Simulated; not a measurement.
The numbers below are computed, except where a source is named.
Problem. Species: U. Configuration: [Rn] 5f3 7s2 7d1 (not the ground configuration). Level of theory: Dirac Kohn-Sham, BLYP, spin-unpolarised, spherical densities, finite nucleus; open shells fill j = l - 1/2 first; Fermi nuclear charge, rms radius 5.8571 fm (a radial shooting solver on a logarithmic mesh with Libxc functionals).

Spin-orbit splittings of the eigenvalues, e(l+1/2) - e(l-1/2), with zeta = 2 splitting/(2l+1) and mean radii in bohr:

shell  occ.  splitting (eV)  zeta (eV)  <r> j=l-1/2  <r> j=l+1/2
2p        6            3828       2552      0.04576      0.05599
3p        6           881.8      587.9       0.1382       0.1566
3d       10           179.0      71.60       0.1351       0.1405
4p        6           229.9      153.3       0.3183       0.3549
4d       10           42.29      16.92       0.3517       0.3626
4f       14           11.02      3.147       0.3521       0.3575
5p        6           54.39      36.26       0.6949       0.7742
5d       10           8.055      3.222       0.8687       0.8970
5f        3               ?          ?        1.454        1.500
6p        6           8.943      5.962        1.647        1.882
7d        1         0.02926    0.01170        11.36        11.71

Estimate the 5f splitting.

Solution. 0.8379 eV (zeta = 0.2394 eV).

Time and hardware: the run behind this took 0.2 s of wall time on one thread of Arm Neoverse V2. The host was shared with other jobs, which can slow a run.
